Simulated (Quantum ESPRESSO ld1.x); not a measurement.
All-electron atom: the tin ion Sn0.25+ in [Kr] 4d10 5s2 5p(up 1, down 0.75) (fractional occupations, a model configuration). Method: scalar-relativistic Kohn-Sham, LDA (Slater exchange, Perdew-Wang correlation), spin-polarised, spherical densities, point nucleus; computed with ld1.x of Quantum ESPRESSO 7.5.

Normalised radial functions P(r) = r R(r), r in bohr:

r           5s up  5s down
0.002817   0.0426   0.0427
0.003757   0.0529   0.0530
0.005052   0.0648   0.0649
0.006792   0.0772   0.0773
0.009059   0.0880   0.0882
0.01218    0.0950   0.0951
0.01637    0.0930   0.0932
0.02202    0.0761   0.0763
0.02936    0.0401   0.0402
0.03948   -0.0185  -0.0185
0.05308   -0.0896  -0.0898
0.07136   -0.1463  -0.1466
0.09518   -0.1476  -0.1478
0.128     -0.0599  -0.0600
0.172      0.0990   0.0992
0.2313     0.2246   0.2250
0.3085     0.1812   0.1815
0.4148    -0.0616  -0.0618
0.5576    -0.3180  -0.3186
0.7438    -0.3133  -0.3138
1          0.0239   0.0242
1.344      0.4674   0.4685
1.808      0.7232   0.7239
2.411      0.6863   0.6858
3.241      0.4540   0.4532
4.358      0.2073   0.2073
5.859      0.0610   0.0613
7.814      0.0109   0.0111
10.51      0.0009   0.0009

5s up: eigenvalue -12.585 eV, 4 radial nodes at r = 0.0363, 0.144, 0.390, 0.984 bohr, <r> = 2.36 bohr, 90 % of the charge inside 3.50 bohr. 5s down: eigenvalue -12.455 eV, 4 radial nodes at r = 0.0363, 0.144, 0.390, 0.984 bohr, <r> = 2.36 bohr, 90 % of the charge inside 3.50 bohr.

The run behind this took 0.85 s of wall time on one thread (processor not recorded).
